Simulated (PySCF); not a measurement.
Two species compared at the same levels of theory.

First species: chloroketene, C2HClO.
SMILES: `ClC=C=O`

Second species: Me2SiCl2, C2H6Cl2Si.
Z-matrix (Å and degrees, GFN2-xTB geometry), rows numbered from 1:
```
C 
Si  1  1.9014
C   2  1.9016  1  112.31
Cl  2  2.0335  1  109.00  3   120.93
Cl  2  2.0327  1  109.01  3  -120.98
H   1  1.0858  2  111.27  3    59.97
H   1  1.0870  2  111.33  3   179.93
H   1  1.0858  2  111.26  3   -60.13
H   3  1.0870  2  111.29  1   179.88
H   3  1.0859  2  111.28  1   -60.18
H   3  1.0859  2  111.24  1    59.93
```

Levels: PBE0/pcSseg-1 for dipole moment, HOMO energy, LUMO energy and HOMO–LUMO gap; GFN2-xTB for rotational constant A and rotational constant C. Geometries: GFN2-xTB. Each species is one conformer at its optimised geometry, gas phase, non-relativistic unless stated. Electronic properties by PySCF.

(1) Which has the higher rotational constant C?

(2) Which has the higher HOMO energy?

(3) Which has the higher HOMO–LUMO gap?

(4) Which of the two has the higher dipole moment, and by how much?

(5) Which of the two has the higher rotational constant A, and by how much?

(6) Which has the higher LUMO energy?

Answers

(1) The first: 2.777 GHz against 1.622 GHz, a difference of 1.155 GHz.

(2) The first: -7.12 eV against -8.68 eV, a difference of 1.56 eV.

(3) The second: 9.71 eV against 4.87 eV, a difference of 4.84 eV.

(4) The second: 2.37 D against 1.27 D, a difference of 1.10 D.

(5) The first: 36.734 GHz against 2.512 GHz, a difference of 34.222 GHz.

(6) The second: 1.03 eV against -2.25 eV, a difference of 3.28 eV.

On the first: In atomic units the dipole is 0.50 e·bohr (1 au = 2.5417 D). A dipole of 1.27 D is allowed in Cs, and pure rotational transitions are dipole-allowed.

On the second: The dipole equals about 7.9 × 10⁻³⁰ C·m (1 D = 3.33564 × 10⁻³⁰ C·m). A dipole of 2.37 D is allowed in C2v, and pure rotational transitions are dipole-allowed.

Timing: of two timed runs behind this (PBE0/pcSseg-1 NMR shielding; inputs of 5 to 11 atoms), the shorter took 3.1 s of wall time and the longer 25 s, on one thread (processor not recorded).
